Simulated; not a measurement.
**Which method gave which barrier?**

Saddle point of C2H5AlF2, singlet (C₂H₅AlF₂ ([CH3][CH2][Al]([F])[F]) → AlHF₂ ([F][AlH][F]) + C₂H₄ (C=C); bonds formed: Al1–H4; bonds broken: Al1–C2, C3–H4), PBE0-D4/def2-TZVP structure:

```
10
angstrom
Al -0.6978 0.8887 0.4501
C 1.0786 -0.1096 0.0030
C 0.0948 -0.9540 -0.5223
H -1.5085 -0.3601 -0.2932
F -0.8231 2.2829 -0.4248
F -0.9737 0.8894 2.0777
H 1.6303 0.5364 -0.6703
H 1.5324 -0.3606 0.9548
H -0.1181 -0.9670 -1.5853
H -0.2149 -1.8462 0.0103
```

Computed with an electronic-structure code (basis: def2-TZVPP, with def2-QZVPP for the basis limit); correlated methods freeze the cores. B3LYP uses VWN-RPA correlation. Extrapolation: Hartree–Fock as exp(−7.88 √X), correlation as X^−2.97. Four methods, as single points on the PBE0-D4 structures, gave these electronic barriers from the start structure: 161.2, 173.6, 182.5, 196.9 kJ/mol.

Question: The methods were, in alphabetical order, B3LYP-D4, CCSD(T), HF, PBE-D4. Which gave which? (Judge from chemistry; the calculation decides.)

Answer: By the calculation: PBE-D4 161.2; B3LYP-D4 173.6; CCSD(T) 182.5; HF 196.9 kJ/mol. For comparison, CCSD(T) at an estimated basis limit (MP2 extrapolated from triple and quadruple zeta, plus CCSD(T) − MP2 in triple zeta) gives 181.8 kJ/mol.

No T1 diagnostic of these runs exceeds 0.015. The end structure is not quite a true minimum (one mode of 32i cm⁻¹).

Such eliminations are a main way in which metal alkyl precursors decompose in metal-organic vapour deposition.

Labels in which every atom is bracketed show which atoms are joined, not bond orders.

For scale, one of the runs: CCSD(T)/def2-TZVPP, 236 basis functions, launched by `dft run in.yaml --threads 4 --pin off --events-out ev --progress --plain --max-ram 9574MiB`. The run took 2.1 min on 4 CPU threads of an Arm Neoverse V1 (shared host), with 4.5 GiB of host memory at its peak.
